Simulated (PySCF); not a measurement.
**Electric field gradients and quadrupole coupling constants**

[W(CCH)(CO)5]-, C7HO5W (charge -1 and singlet state).
Cartesian coordinates in Å at the PBE0-D3(BJ)/def2-SVP level; atoms count from 1:
```
atom  x, y, z in Å
W1    -0.0001   -0.0018   -0.4007
C2    -0.0081   -0.0067    1.8075
C3    -0.0109   -0.0096    3.0370
H4    -0.0148   -0.0128    4.1113
C5     0.0049    0.0008   -2.4193
O6     0.0068    0.0009   -3.5818
C7     2.0546   -0.0178   -0.3301
O8     3.2053   -0.0260   -0.2879
C9    -2.0554    0.0144   -0.3411
O10   -3.2062    0.0232   -0.3053
C11    0.0170    2.0528   -0.3292
O12    0.0269    3.2034   -0.2854
C13   -0.0157   -2.0570   -0.3364
O14   -0.0238   -3.2076   -0.2956
```

Field gradients from the PBE0/pcSseg-1 (def2-TZVP on W) density (PySCF, non-relativistic but for the core potentials past Kr), principal values in atomic units, ordered |Vxx| ≤ |Vyy| ≤ |Vzz|:

| atom | Vxx | Vyy | Vzz |
| --- | --- | --- | --- |
| O6 | -0.0105 | -0.0107 | 0.0212 |
| O8 | 0.0086 | 0.1297 | -0.1382 |
| O10 | 0.0095 | 0.1292 | -0.1388 |
| O12 | 0.0089 | 0.1293 | -0.1382 |
| O14 | 0.0098 | 0.1295 | -0.1393 |

Task: Find the asymmetry η = (Vxx − Vyy)/Vzz and the couplings χ = eQV/h (234.96 MHz × Q in barn × V in au), with Q(17O) = −0.0256 b.

Result: 
```csv
atom,environment,nucleus,η,χzz (MHz),χxx (MHz),χyy (MHz)
O6,oxygen bonded to C,17O,0.01,-0.128,0.063,0.065
O8,oxygen bonded to C,17O,0.88,0.831,-0.051,-0.780
O10,oxygen bonded to C,17O,0.86,0.835,-0.057,-0.777
O12,oxygen bonded to C,17O,0.87,0.831,-0.053,-0.778
O14,oxygen bonded to C,17O,0.86,0.838,-0.059,-0.779
```

The gradient is axial or nearly so (η below 0.05) at O6. 

Task: What is Vzz at O12 in SI units (1 au = 9.71736 × 10²¹ V/m²)?

Result: -0.1382 au = -1.343 × 10²¹ V/m².

Task: And the gradient at the other heavy atoms, for which no coupling is worked out here?

Result: 
| atom | environment | Vzz (au) | η |
| --- | --- | --- | --- |
| C2 | carbon bonded to C and W | -0.490 | 0.00 |
| C3 | carbon bonded to C and H | -0.208 | 0.00 |
| C5 | carbon bonded to O and W | -0.707 | 0.00 |
| C7 | carbon bonded to O and W | -0.772 | 0.05 |
| C9 | carbon bonded to O and W | -0.772 | 0.05 |
| C11 | carbon bonded to O and W | -0.772 | 0.05 |
| C13 | carbon bonded to O and W | -0.772 | 0.05 |

Geometry: PBE0-D3(BJ)/def2-SVP; no solvent, vibrations or thermal averaging. Atoms past krypton carry effective core potentials; spin–orbit coupling is left out. The pcSseg-1 basis has no diffuse functions, a weakness for an anion. With a basis this small, the couplings can be 20 % off.

The PBE0/pcSseg-1 W:def2-TZVP NMR shielding run behind this (14 atoms in its input) took 2.6 min of wall time on one thread of Arm Neoverse N1, with a peak memory of 1.5 GiB. The host was shared, so the time is rough.
